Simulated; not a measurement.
Spin states of [borazine]+, started from a rough parent molecule geometry. Each multiplicity (2, 4) was relaxed separately from this start (or a copy with other small noise):

```xyz
12

B      0.9933    -1.0192    -0.0913
N      1.3603     0.2497     0.2622
B      0.3630     1.3286     0.3177
N     -0.9696     1.0407     0.1130
B     -1.4008    -0.2894    -0.2421
N     -0.3516    -1.3159    -0.3704
H      1.7859    -1.8868    -0.1685
H      2.3292     0.5080     0.3985
H      0.7374     2.4139     0.6073
H     -1.6208     1.7140     0.1409
H     -2.5461    -0.5240    -0.4073
H     -0.6804    -2.2196    -0.5601
```

Charge 1. Energies are electronic, without zero-point terms. Only these multiplicities were tried. The multiplicity alone is fixed; the spatial state is the one that the search reached.

Question: Give the order of the spin states from PBE0/def2-TZVP (unrestricted).

Answer: Doublet < quartet. The doublet lies lowest; the quartet follows 101.3 kcal/mol above it.

```tsv
state	ΔE (kcal/mol)	<S²>	point group	bonding	Hessian
doublet	0.0	0.76	Cs	same bonds	minimum
quartet	101.3	3.76	Cs	same bonds	minimum
```

- doublet: Bonds (Å): B1–N2 1.393, B1–N6 1.498, B1–H7 1.184, N2–B3 1.450, N2–H8 1.012, B3–N4 1.450, B3–H9 1.185, N4–B5 1.393 (the first ones only); angles (°): N2–B1–N6 113.2, N2–B1–H7 126.9, N6–B1–H7 119.9, B1–N2–B3 124.5, B1–N2–H8 118.1, B3–N2–H8 117.2, N2–B3–N4 117.9, N2–B3–H9 121.0 (the first ones only).
- quartet: Bond lengths (Å): B1–N2 1.507, B1–N6 1.507, B1–H7 1.256, N2–B3 1.483, N2–H8 1.020, B3–N4 1.417, B3–H9 1.186, N4–B5 1.417 (the first ones only); angles (°): N2–B1–N6 105.3, N2–B1–H7 104.7, N6–B1–H7 104.7, B1–N2–B3 120.9, B1–N2–H8 119.4, B3–N2–H8 119.7, N2–B3–N4 115.1, N2–B3–H9 120.5 (the first ones only).
